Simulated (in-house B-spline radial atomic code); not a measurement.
Inner levels of radium as electrons are removed. A shift is the extra binding of the orbital against the neutral atom ([Rn] 7s2). The density at the nucleus is averaged over the nuclear charge. Computed with a radial B-spline atomic code at the basis-set limit: Dirac-Hartree-Fock, jj configuration that fills j = l - 1/2 first, finite nuclei.

A number in brackets counts the electrons of a j subshell.

```json
{"ion": "Ra19+", "configuration": "[Xe] 4f14 5d3/2(1)", "shift of 3d5/2 (eV)": "404.89", "shift of 4p3/2 (eV)": "393.7", "shift of 2p3/2 (eV)": "412.12", "radius of 3d5/2 (bohr)": "0.14836", "radius of 4p3/2 (bohr)": "0.37536", "radius of 2p3/2 (bohr)": "0.058917", "Σ<r²> (bohr²)": "11.548", "change of density at nucleus (bohr⁻³)": "38.51"}
{"ion": "Ra20+", "configuration": "[Xe] 4f14", "shift of 3d5/2 (eV)": "439.28", "shift of 4p3/2 (eV)": "426.34", "shift of 2p3/2 (eV)": "447.61", "radius of 3d5/2 (bohr)": "0.14834", "radius of 4p3/2 (bohr)": "0.37508", "radius of 2p3/2 (bohr)": "0.058916", "Σ<r²> (bohr²)": "10.658", "change of density at nucleus (bohr⁻³)": "263.51"}
{"ion": "Ra21+", "configuration": "[Kr] 4d10 4f14 5s2 5p1/2(2) 5p3/2(3)", "shift of 3d5/2 (eV)": "475.83", "shift of 4p3/2 (eV)": "460.64", "shift of 2p3/2 (eV)": "485.39", "radius of 3d5/2 (bohr)": "0.14832", "radius of 4p3/2 (bohr)": "0.37528", "radius of 2p3/2 (bohr)": "0.058914", "Σ<r²> (bohr²)": "9.8961", "change of density at nucleus (bohr⁻³)": "551.71"}
{"ion": "Ra22+", "configuration": "[Kr] 4d10 4f14 5s2 5p1/2(2) 5p3/2(2)", "shift of 3d5/2 (eV)": "512.98", "shift of 4p3/2 (eV)": "495.41", "shift of 2p3/2 (eV)": "523.83", "radius of 3d5/2 (bohr)": "0.14829", "radius of 4p3/2 (bohr)": "0.37502", "radius of 2p3/2 (bohr)": "0.058913", "Σ<r²> (bohr²)": "9.1574", "change of density at nucleus (bohr⁻³)": "848.4"}
{"ion": "Ra23+", "configuration": "[Kr] 4d10 4f14 5s2 5p1/2(2) 5p3/2(1)", "shift of 3d5/2 (eV)": "?", "shift of 4p3/2 (eV)": "?", "shift of 2p3/2 (eV)": "?", "radius of 3d5/2 (bohr)": "?", "radius of 4p3/2 (bohr)": "?", "radius of 2p3/2 (bohr)": "?", "Σ<r²> (bohr²)": "?", "change of density at nucleus (bohr⁻³)": "?"}
{"ion": "Ra24+", "configuration": "[Kr] 4d10 4f14 5s2 5p1/2(2)", "shift of 3d5/2 (eV)": "589.02", "shift of 4p3/2 (eV)": "566.35", "shift of 2p3/2 (eV)": "602.66", "radius of 3d5/2 (bohr)": "0.14825", "radius of 4p3/2 (bohr)": "0.37447", "radius of 2p3/2 (bohr)": "0.058909", "Σ<r²> (bohr²)": "7.7459", "change of density at nucleus (bohr⁻³)": "1466.12"}
{"ion": "Ra25+", "configuration": "[Kr] 4d10 4f14 5s2 5p1/2(1)", "shift of 3d5/2 (eV)": "?", "shift of 4p3/2 (eV)": "?", "shift of 2p3/2 (eV)": "?", "radius of 3d5/2 (bohr)": "?", "radius of 4p3/2 (bohr)": "?", "radius of 2p3/2 (bohr)": "?", "Σ<r²> (bohr²)": "?", "change of density at nucleus (bohr⁻³)": "?"}
{"ion": "Ra26+", "configuration": "[Kr] 4d10 4f14 5s2", "shift of 3d5/2 (eV)": "672.02", "shift of 4p3/2 (eV)": "644.13", "shift of 2p3/2 (eV)": "689.52", "radius of 3d5/2 (bohr)": "0.14818", "radius of 4p3/2 (bohr)": "0.37347", "radius of 2p3/2 (bohr)": "0.058902", "Σ<r²> (bohr²)": "6.5654", "change of density at nucleus (bohr⁻³)": "1152.3"}
```

Problem. Fill in the row of Ra23+.

Solution. shift of 3d5/2 (eV): 550.71; shift of 4p3/2 (eV): 530.65; shift of 2p3/2 (eV): 562.92; radius of 3d5/2 (bohr): 0.14827; radius of 4p3/2 (bohr): 0.37475; radius of 2p3/2 (bohr): 0.058911; Σ<r²> (bohr²): 8.4411; change of density at nucleus (bohr⁻³): 1153.13.

Problem. Fill in the row of Ra25+.

Solution. shift of 3d5/2 (eV): 630.21; shift of 4p3/2 (eV): 604.99; shift of 2p3/2 (eV): 645.73; radius of 3d5/2 (bohr): 0.14821; radius of 4p3/2 (bohr): 0.37398; radius of 2p3/2 (bohr): 0.058906; Σ<r²> (bohr²): 7.1471; change of density at nucleus (bohr⁻³): 1315.04.

Time and hardware: 9 timed runs behind this took 0.7 to 3.2 s of wall time each (median 1 s), on one thread (processor not recorded).
